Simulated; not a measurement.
# MP2, SCS-MP2 and SOS-MP2 from spin components

System: oxirane (C2H4O), singlet, at a GFN2-xTB geometry. Level: MP2/STO-3G run with an electronic-structure code. Sums are taken with unrounded values, so a last digit can differ.

Input for the program:
Input:
```yaml
crystal:
  periodic: [false, false, false]
  atoms:
    - {symbol: C, position_ang: [-0.00144414, 0.73000800, -0.35995311]}
    - {symbol: O, position_ang: [-0.00748305, 0.00189188, 0.82965293]}
    - {symbol: C, position_ang: [0.00790651, -0.73164183, -0.35653572]}
    - {symbol: H, position_ang: [0.91359944, 1.26850639, -0.57927564]}
    - {symbol: H, position_ang: [-0.91922625, 1.25674262, -0.59577996]}
    - {symbol: H, position_ang: [-0.90305435, -1.27117243, -0.58986961]}
    - {symbol: H, position_ang: [0.92977134, -1.25940866, -0.57336529]}
basis:
  gaussian:
    orbitals: STO-3G
magnetization: {spin_polarized: false}
correlation: {method: mp2}
```

It gave an SCF energy of -150.925296 Eh, a same-spin correlation energy of -0.019419 Eh and an opposite-spin one of -0.124243 Eh.

**Question.** Work out the MP2, SCS-MP2 (6/5 and 1/3) and SOS-MP2 (1.3 and 0) correlation and total energies.

**Answer.** MP2: -0.124243 + (-0.019419) = -0.143663 Eh, total -151.068958 Eh, as the program printed. SCS-MP2: 1.2 × (-0.124243) + (-0.019419)/3 = -0.155565 Eh, total -151.080861 Eh. SOS-MP2: 1.3 × (-0.124243) = -0.161517 Eh, total -151.086812 Eh. Opposite spins carry 86 % of the MP2 correlation; same-spin pairs are already kept apart by exchange.
